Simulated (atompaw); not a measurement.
# Pseudopotential generation for technetium: PAW (atompaw), LDA (PW92), scalar-relativistic.

```json
{
  "Element": "technetium",
  "Generator": "atompaw 4.2.0.5",
  "Type": "PAW",
  "Functional": "LDA (PW92)",
  "Relativity": "scalar-relativistic",
  "Frozen core": "[Ar] 3d10",
  "Valence charge": "15",
  "Reference configuration": "4s2 4p6 4d6 5s1 5p0",
  "Partial waves": "4s (bound): rc 1.50 bohr; 5s (bound): rc 1.90 bohr; 4p (bound): rc 1.90 bohr; 5p (bound, empty): rc 1.90 bohr; 4d (bound): rc 1.90 bohr; 4d channel at 2.55 Ry: rc 1.90 bohr",
  "Local potential": "ultrasoft scheme with l = 3 at 0.5 Ry, radius 1.80 bohr",
  "Core correction": "smooth core density matched at 1.40 bohr",
  "Augmentation charge": "besselshape compensation charge, radius 1.80 bohr; PAW radius 1.90 bohr; waves and projectors: custom rrkj vanderbiltortho"
}
```

All-electron outer shells of the reference configuration (LDA (PW92), scalar-relativistic, ld1.x):

```
shell  level (eV)  outermost node (bohr)  outermost maximum (bohr)
   3p     -412.36                   0.16                      0.36
   3d     -246.93                      –                      0.31
   4s      -70.41                   0.50                      0.95
   4p      -42.55                   0.51                      1.03
   4d       -4.66                   0.50                      1.30
   5s       -4.42                   1.29                      2.83
   5p       -1.10                   1.47                      3.91
```

Question: Does this generation succeed?

Answer: No. atompaw 4.2.0.5 stopped with "atompaw: The overlap operator has at least one negative eigenvalue!": the overlap operator built from these waves and projectors is not positive definite.

Run time: the atompaw run behind this lasted 15 s of wall time on one thread (processor not recorded).
